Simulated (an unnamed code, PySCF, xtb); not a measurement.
Gas-phase reaction 2 R1 + R2 + 2 R3 → 4 P1 + P2, each structure at its B3LYP-D3(BJ)/def2-SVP stationary point, reached from a drawn start (curvature not checked).
R1, CH4 (SMILES C) (charge 0, multiplicity 1):
| atom | x (Å) | y (Å) | z (Å) |
|---|---|---|---|
| C | 0.0000 | 0.0000 | 0.0000 |
| H | 0.6347 | 0.6347 | 0.6347 |
| H | -0.6347 | -0.6347 | 0.6347 |
| H | 0.6347 | -0.6347 | -0.6347 |
| H | -0.6347 | 0.6347 | -0.6347 |
P1, H2 (SMILES [H][H]) (charge 0, multiplicity 1):
```xyz
2

H      0.00000     0.00000     0.38043
H      0.00000     0.00000    -0.38043
```
R2: NH3 (SMILES N), charge 0, multiplicity 1.
R3, SiH4 (SMILES [SiH4]) (charge 0, multiplicity 1):
```xyz
5

Si     0.0000     0.0000     0.0000
H      0.8605     0.8605     0.8605
H     -0.8605    -0.8605     0.8605
H     -0.8605     0.8605    -0.8605
H      0.8605    -0.8605    -0.8605
```
P2: C2H11NSi2 (SMILES C[SiH](C)N[SiH3]), charge 0, multiplicity 1.

```
level                                                     reaction energy (kJ/mol)  minus MP2/CBS(cc-pV(T+d)Z, cc-pV(Q+d)Z) + ΔCCSD(T)/cc-pV(T+d)Z
--------------------------------------------------------  ------------------------  --------------------------------------------------------------
GFN1-xTB                                                                     275.7                                                           288.8
GFN2-xTB                                                                     175.6                                                           188.7
HF/cc-pV(D+d)Z                                                                97.9                                                           111.0
HF/cc-pV(T+d)Z                                                                61.1                                                            74.2
HF/cc-pV(Q+d)Z                                                                61.3                                                            74.4
SVWN5/def2-TZVPP                                                             -10.9                                                             2.2
PBE/def2-TZVPP                                                                16.1                                                            29.1
PBE-D3(BJ)/def2-TZVPP                                                         -3.8                                                             9.3
PBE-D4/def2-TZVPP                                                             -6.8                                                             6.3
BLYP/def2-TZVPP                                                               35.8                                                            48.9
BLYP-D3(BJ)/def2-TZVPP                                                        -7.1                                                             6.0
BLYP-D4/def2-TZVPP                                                           -10.7                                                             2.4
r2SCAN/def2-TZVPP                                                             -8.2                                                             4.8
r2SCAN-D3(BJ)/def2-TZVPP                                                     -15.2                                                            -2.1
r2SCAN-D4/def2-TZVPP                                                         -14.6                                                            -1.5
B3LYP/def2-TZVPP                                                              33.7                                                            46.8
B3LYP-D3(BJ)/def2-TZVPP                                                       -2.3                                                            10.8
B3LYP-D4/def2-TZVPP                                                           -2.6                                                            10.5
PBE0/def2-TZVPP                                                               19.6                                                            32.7
PBE0-D3(BJ)/def2-TZVPP                                                         0.5                                                            13.6
PBE0-D4/def2-TZVPP                                                            -0.4                                                            12.7
M06-2X/def2-TZVPP                                                            -32.6                                                           -19.5
wB97X-V/def2-TZVPP                                                            -0.3                                                            12.8
wB97M-V/def2-TZVPP                                                            -9.4                                                             3.7
MP2/cc-pV(D+d)Z                                                               13.3                                                            26.4
MP2/cc-pV(T+d)Z                                                              -29.9                                                           -16.9
MP2/cc-pV(Q+d)Z                                                              -34.3                                                           -21.2
MP2/CBS(cc-pV(T+d)Z, cc-pV(Q+d)Z)                                            -37.5                                                           -24.4
SCS-MP2/cc-pV(D+d)Z                                                           33.5                                                            46.6
SCS-MP2/cc-pV(T+d)Z                                                           -8.9                                                             4.2
SCS-MP2/cc-pV(Q+d)Z                                                          -12.9                                                             0.2
CCSD/cc-pV(D+d)Z                                                              51.4                                                            64.5
CCSD/cc-pV(T+d)Z                                                               7.9                                                            21.0
CCSD(T)/cc-pV(D+d)Z                                                           41.6                                                            54.7
CCSD(T)/cc-pV(T+d)Z                                                           -5.5                                                             7.6
MP2/CBS(cc-pV(T+d)Z, cc-pV(Q+d)Z) + ΔCCSD(T)/cc-pV(T+d)Z                     -13.1                                                             0.0
```

 The comparison column counts from a level with limits of its own.

P less R. No zero-point or thermal terms. One arrangement of each flexible species, with no search for the lowest.

Frozen-core correlation throughout. CBS(a, b) extrapolates the correlation energy as X⁻³ and adds the Hartree–Fock energy of set b.

The values were computed with the unnamed code (Gaussian basis) for Hartree–Fock, density functionals and correlated methods; PySCF for M06-2X and the D3/D4 terms; xtb for the GFN methods. Each number belongs to the level named beside it.

The unnamed code is a program for electronic structure.
